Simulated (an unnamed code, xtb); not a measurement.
PBE against CCSD(T) for [CH2N]+, multiplicity 1. Each level is taken at its own relaxed geometries (xtb for GFN1-xTB, GFN2-xTB; the unnamed code for the rest; where no basis is named, def2-TZVP; correlated levels with the program's default frozen cores; DFT functionals carry a dispersion term only where D3 is named; B3LYP without a tag has the VWN-RPA local term).

The structure compared is the lowest at CCSD(T) among those that both levels reach and that pass the checks made (modes over 15 cm⁻¹, clear bonding, no singlet with degenerate open orbitals and, where defined, T1 under 0.022 for singlets or 0.03 for open shells and <S²> within 0.1 of the pure value). Its geometry at CCSD(T):

```xyz
4

C      0.5520    -0.0349     0.0175
N     -0.5849     0.0373    -0.0186
H      1.6324    -0.1036     0.0519
H     -1.5995     0.1012    -0.0508
```
Charge +1, spin multiplicity 1.

| quantity | GFN1-xTB | GFN2-xTB | B3LYP/6-31G* | HF/6-31G* | HF/STO-3G | HF | PBE | CCSD(T) | PBE − CCSD(T) |
|---|---|---|---|---|---|---|---|---|---|
| mean C–H bond (Å) | 1.074 | 1.075 | 1.085 | 1.073 | 1.107 | 1.073 | 1.090 | 1.083 | +0.006 |
| mean N–C bond (Å) | 1.140 | 1.133 | 1.139 | 1.117 | 1.147 | 1.110 | 1.140 | 1.140 | 0.000 |
| mean N–H bond (Å) | 1.012 | 1.016 | 1.018 | 1.004 | 1.046 | 1.002 | 1.023 | 1.017 | +0.006 |
| highest mode (cm⁻¹) | 3468 | 3371 | 3672 | 3893 | 3942 | 3826 | 3550 | 3613 | -64 |
| harmonic zero-point energy (kcal/mol) | 16.67 | 16.55 | 17.56 | 19.14 | 19.52 | 18.89 | 16.92 | 17.19 | -0.27 |

The ab initio and DFT runs are restricted. Only some starts were tried; other isomers or loose complexes may lie lower. Modes are matched by rank, not by symmetry. 

CCSD(T) is a level with limits of its own, so these are differences from it and not errors. Differences are taken before rounding.
Bonds are judged by distance (1.2 times the sum of covalent radii, 1.32 for bridging hydrogen, 1.5 where pieces are held stiffly; atoms across a flat four-ring of two O, N, S or halogen bridges, and doubly bridged s-block atoms, are not joined).
